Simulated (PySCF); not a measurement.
AgF, triplet, geometry from GFN2-xTB (such geometries of metal compounds can be far from the true shape) (the multiplicity is a formal guess) (core potentials on Ag); CASSCF(6,8)/def2-SVP in PySCF.

A correct input:

Here is a job for PySCF.
```python
from pyscf import gto, scf, mcscf
import numpy

mol = gto.M(
    atom='''
Ag   -0.000000   -0.000000   -0.331953
F     0.000000    0.000000    1.733533
''',
    basis='def2-svp',
    ecp={'Ag': 'def2-svp'},
    charge=0,
    spin=2,
    verbose=3,
)

mf = scf.ROHF(mol)
mf.kernel()
mc = mcscf.CASSCF(mf, 8, 6)
mc.fix_spin_(ss=2.0)
mc.kernel()
occ = numpy.linalg.eigvalsh(mc.fcisolver.make_rdm1(mc.ci, mc.ncas, mc.nelecas))[::-1]
ss = mc.fcisolver.spin_square(mc.ci, mc.ncas, mc.nelecas)[0]
print('natural occupations', occ.round(4), ' <S^2>', round(ss, 4))
```

It converges to -245.35885 Eh.

Edit:
```diff
 mc.fix_spin_(ss=2.0)
+mc.max_cycle_macro = 1
 mc.kernel()
```

Task: What happens when this is run?

Result: max_cycle_macro is too small. The run doesn't converge: `natural occupations [1.9984e+00 1.9968e+00 1.0000e+00 9.9820e-01 2.3000e-03 2.2000e-03`.

Edit:
```diff
 mf.kernel()
-mc = mcscf.CASSCF(mf, 8, 6)
+mc = mcscf.CASSCF(mf, 6, 8)
 mc.fix_spin_(ss=2.0)
```

Task: Predict the outcome of the edited job.

Result: The numbers of orbitals and electrons are swapped; PySCF takes orbitals first. The run doesn't converge: `natural occupations [1.9999e+00 1.9995e+00 1.9989e+00 1.0000e+00 1.0000e+00 1.7000e-03]  <S^2> 2.0`.
